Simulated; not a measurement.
All-electron atom: Cm2+ in [Rn] 5f8. All-electron calculation, Dirac Kohn-Sham, BLYP, spin-unpolarised, spherical densities, point nucleus; open shells fill j = l - 1/2 first. Program: a radial shooting solver on a logarithmic mesh with Libxc functionals.

Normalised radial functions P(r) = r R(r) (large component), r in bohr:

```
   r/bohr * 6s1/2, o 6p3/2 (the largest magnitude, 1.03, reaches the edge; | marks zero, & curves that meet)
 0.001094                             o *
 0.001712                             o  *
 0.002658                             o  *
 0.004128                             o   *
  0.00646                             |o *
  0.01003                             | &
  0.01558                            *|  o
  0.02438                         *   |   o
  0.03785                        *    |   o
  0.05877                             &
  0.09199                        o    |      *
   0.1428                          o  | *
   0.2218                   *         |      o
   0.3471                             | *o
    0.539                 o           |              *
   0.8369                 *          o|
     1.31  *                          |                    o
    2.034                *            |                  o
    3.158                           * |      o
    4.943                             *o
```

6s1/2: eigenvalue -65.873 eV, 5 radial nodes at r = 0.0142, 0.0591, 0.152, 0.334, 0.718 bohr, <r> = 1.36 bohr, 90 % of the charge inside 1.94 bohr. 6p3/2: eigenvalue -34.184 eV, 4 radial nodes at r = 0.0591, 0.165, 0.377, 0.847 bohr, <r> = 1.78 bohr, 90 % of the charge inside 2.59 bohr.

The run behind this took 0.17 s of wall time on one thread (processor not recorded).
